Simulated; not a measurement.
Reaction (redistribution): `C[O][GeH]([F])[Cl]` + `OC(F)([SiH3])[SeH]` → `C[O][Ge]([F])([Cl])[SeH]` + `OC(F)[SiH3]`

Calculated with an electronic-structure code (gas phase, PBE0-D4/def2-TZVP geometries, no zero-point term in ΔE). CBS: MP2 limit from def2 TZ/QZ plus the TZ coupled-cluster correction, frozen cores. For Ge, Se outer-core shells are correlated without core-valence functions, which leaves a few kJ/mol of doubt a bond. Scalar relativity is left out up to krypton. Each species was taken in one conformer, which may not be the lowest.

| level | ΔE (kJ/mol) |
| --- | --- |
| SCS-MP2/def2-TZVPP | -109.8 |
| SCS-MP2/def2-QZVPP | -109.3 |

What does CCSD(T)/CBS give? (Best estimate.)

Computed: -108.3 kJ/mol. The listed levels differ from it by -1.5, -1.0 kJ/mol.

Largest T1 diagnostic among the species: 0.012.

From PBE to PBE0 (25 % exact exchange), in def2-TZVPP and without D4, ΔE moves by −5.8 kJ/mol. In def2-TZVPP, CCSD(T) changes the Hartree–Fock value by +16.3 kJ/mol (the triples alone add +3.0 kJ/mol) and MP2 changes it by +14.6 kJ/mol.

CCSD(T)/CBS has its own doubt, a few kJ/mol and more with outer-core shells, so smaller differences from it don't rank the levels.

Wall times of runs on species here: PBE0-D4/def2-TZVP vibrational analysis (3 runs), 2.2 to 2.7 min each. They ran on 2 to 4 threads of Arm Neoverse V1 or virtual AMD Turin. Shared hosts; development build.
